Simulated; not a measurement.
`[F][SbH][SeH]` + `CO[SiH](C)F` → `C[O][SbH][F]` + `C[SiH](F)[SeH]`  (redistribution)

Calculated with an electronic-structure code (gas phase, PBE0-D4/def2-TZVP geometries, no zero-point term in ΔE). CCSD(T)/CBS adds triple-zeta CCSD(T) − MP2 to the extrapolated MP2 energy (def2 sets, frozen cores). Functionals use def2-TZVPP. B3LYP here is the variant with VWN-RPA as its local correlation; programs differ in this. def2 core potentials past Kr. For Sb, Se outer-core shells are correlated without core-valence functions, which leaves a few kJ/mol of doubt a bond. Scalar relativity is left out up to krypton. Each species was taken in one conformer, which may not be the lowest.

`[F][SbH][SeH]`:

```xyz
5

F    -1.971    0.141   -0.368
Sb   -0.238    0.134   -1.200
Se    1.126    1.175    0.673
H     0.083   -1.463   -0.666
H     1.000    0.013    1.561
```

`CO[SiH](C)F`:

Z-matrix (Å, degrees):
```
C
O 1 1.411
H 1 1.094 2 110.9
H 1 1.091 2 108.3 3 119.3
H 1 1.096 2 111.6 3 -121.3
Si 2 1.628 1 124.7 3 78.1
F 6 1.602 2 109.7 1 -65.8
C 6 1.843 2 108.2 1 175.0
H 6 1.486 2 109.8 1 49.4
H 8 1.092 6 110.5 2 57.7
H 8 1.092 6 110.7 2 177.7
H 8 1.092 6 110.5 2 -62.2
```

`C[O][SbH][F]`:

Cartesian coordinates in Å:
```
C 0.888 0.604 -0.042
O -0.439 0.898 -0.428
Sb -1.871 -0.366 -0.122
F -1.057 -1.868 -1.000
H 1.304 -0.219 -0.630
H 1.492 1.498 -0.214
H 0.950 0.339 1.021
H -1.267 -0.886 1.415
```

`C[SiH](F)[SeH]`:

Z-matrix (Å, degrees):
```
C
Si 1 1.852
H 1 1.092 2 110.4
H 1 1.092 2 110.8 3 120.1
H 1 1.093 2 110.2 3 -120.1
F 2 1.602 1 107.7 3 176.8
Se 2 2.267 1 112.6 3 -60.7
H 2 1.482 1 113.7 3 58.2
H 7 1.469 2 92.9 1 -44.3
```

```csv
level,ΔE (kcal/mol),difference from CCSD(T)/CBS
LDA (SPW92),21.3,0.2
B3LYP-D4,22.4,1.3
BHLYP-D4,24.0,2.9
ωB97X-V,20.4,-0.7
B2PLYP,22.0,0.9
PBE-QIDH,21.8,0.7
r2SCAN,21.7,0.6
r2SCANh,22.3,1.2
r2SCAN0,23.1,2.0
CAM-B3LYP,22.6,1.5
CCSD(T)/CBS,21.1,0
```

Largest T1 diagnostic among the species: 0.015.

In def2-TZVPP, CCSD(T) changes the Hartree–Fock value by −4.7 kcal/mol (the triples alone add −0.8 kcal/mol) and MP2 changes it by −5.0 kcal/mol. From r2SCAN to r2SCAN0 (25 % exact exchange), in def2-TZVPP and without D4, ΔE moves by +1.3 kcal/mol.

CCSD(T)/CBS has its own doubt, a few kJ/mol and more with outer-core shells, so smaller differences from it don't rank the levels.

Wall times of runs on species here (5 to 12 atoms): BHLYP-D4/def2-TZVPP single point (4 runs), 2.2 to 3.3 s each; PBE0-D4/def2-TZVPP single point (4 runs), 2.3 to 4.8 s each; B3LYP-D4/def2-TZVPP single point (4 runs), 2.9 to 6.5 s each; PBE0-D4/def2-TZVP relaxation (4 runs), 21 to 45 s each; PBE0-D4/def2-TZVP vibrational analysis (4 runs), 63 s to 2.8 min each; CCSD(T)/def2-TZVPP single point (4 runs), 56 s to 4 min each. They ran on 2 to 4 threads of various AMD EPYC and Arm Neoverse processors (where recorded). Some hosts were shared with other jobs. The program was a development build.
